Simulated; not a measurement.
Saddle point of CH6OSSi, singlet (CH₆OSSi ([CH3][SiH]([OH])[SH]) → CH₄OSi ([CH3][SiH][O]) + H₂S (still joined by a long Si–S bond); bonds formed: S2–H4; bonds broken: O3–H4; bonds weakened to dative contacts: Si1–S2), PBE0-D4/def2-TZVP structure:

Si1  (-0.512, -0.341, -0.579)
S2  (1.388, 1.079, -1.282)
O3  (0.228, -1.555, -1.193)
H4  (1.368, -0.305, -1.599)
H5  (-1.601, 0.361, -1.315)
C6  (-0.694, -0.058, 1.246)
H7  (2.072, 0.861, -0.146)
H8  (-0.910, 0.990, 1.469)
H9  (0.198, -0.374, 1.790)
H10  (-1.536, -0.657, 1.609)
(Å)

Energies are electronic, without zero-point energy. Barriers and step energies count from the start structure reached by relaxing down the imaginary mode; all methods use the PBE0-D4 structures, on which another method's saddle can fall below an end. Computed with an electronic-structure code (basis: def2-TZVPP, with def2-QZVPP for the basis limit); correlated methods freeze the cores. B3LYP uses VWN-RPA correlation. Extrapolation: Hartree–Fock as exp(−7.88 √X), correlation as X^−2.97.

| method | barrier (kcal/mol) | step energy (kcal/mol) |
| --- | --- | --- |
| SPW92 | 45.93 | 47.99 |
| PBE-D4 | 46.51 | 45.33 |
| BLYP-D4 | ? | 42.80 |
| r2SCAN-D4 | 50.75 | 48.73 |
| B97M-V | 52.88 | 49.72 |
| PBE0-D4 | 52.57 | 50.49 |
| B3LYP-D4 | 51.27 | 47.46 |
| r2SCAN0-D4 | 54.94 | 52.32 |
| BHLYP-D4 | 57.68 | 52.75 |
| CAM-B3LYP-D4 | 53.58 | 49.75 |
| wB97X-V | 54.60 | 50.77 |
| wB97M-V | 53.54 | 49.99 |
| B2PLYP | 52.01 | 48.27 |
| PBE-QIDH | 55.15 | 52.44 |
| RPA on PBE | 51.84 | 47.28 |
| HF | ? | 57.24 |
| MP2 | ? | 49.56 |
| CCSD | 56.38 | 51.57 |
| CCSD(T) | 53.82 | 49.98 |

**Question.** Fill in the withheld barriers. (An estimate is asked for; the value comes from the calculation.)

**Answer.** By the calculation: MP2 52.67; BLYP-D4 46.18; HF 65.76 kcal/mol. Each is the energy of the saddle less that of the start structure, by the same method.

For comparison, the barrier by CCSD(T) at an estimated basis limit (MP2 extrapolated from triple and quadruple zeta, plus CCSD(T) − MP2 in triple zeta) is 53.94 kcal/mol.

The T1 diagnostic stays at or below 0.016.

Labels in which every atom is bracketed show which atoms are joined, not bond orders.

For scale, one of the runs: CCSD(T)/def2-TZVPP, 230 basis functions, launched by `dft run in.yaml --threads 4 --pin off --events-out ev --progress --plain --max-ram 9574MiB`. Time: 69 s of wall clock on 4 CPU threads of an Arm Neoverse V2; the host was shared. Peak host memory: 3.7 GiB.
